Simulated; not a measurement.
Question: Coulomb parameter of the 5f shell of the neptunium ion Np+ in the model configuration [Rn] 5f3 6d1 7s1 7p1, as a second difference U = [E(n + 0.5) + E(n - 0.5) - 2 E(n)] / (0.5)^2 with all orbitals relaxed. "Bare": the charge of the atom changes with n. "Screened": the 7p shell takes up the change at fixed total charge, which measures U(5f,5f) + U(7p,7p) - 2 U(5f,7p). All-electron calculation, scalar-relativistic Kohn-Sham, r2SCAN, spin-unpolarised, spherical densities, finite nucleus; meta-GGA in the generalised Kohn-Sham scheme; Fermi nuclear charge, rms radius 5.7436 fm. Program: a radial shooting solver on a logarithmic mesh with Libxc functionals. Estimate both.

Answer: U(bare) = 12.061 eV, U(screened by 7p) = 5.139 eV, against the Slater integral F0(5f,5f) = 18.916 eV with frozen orbitals.

Timing: 5 timed runs behind this took 0.14 s of wall time each, on one thread (processor not recorded).
